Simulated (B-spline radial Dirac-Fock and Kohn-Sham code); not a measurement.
Model: ΔSCF Dirac-Fock with Breit, self-energy and vacuum polarisation, finite nucleus, configuration average. Program: an atomic code on a B-spline grid. Free neutral atoms.

Task: Order these X-ray lines by photon energy, lowest first.
A. Bi Lβ4
B. Fm Lα2
C. Cf Lβ3
D. Pu Lβ6
E. Fr Lγ2
F. Th Lγ5

Result: A (12691.9 eV), B (16111.9 eV), D (16489.6 eV), E (17631.0 eV), F (18356.4 eV), C (20893.5 eV).

Values without a named source are computed, but for edge energies of neutral atoms, which are taken from tables.
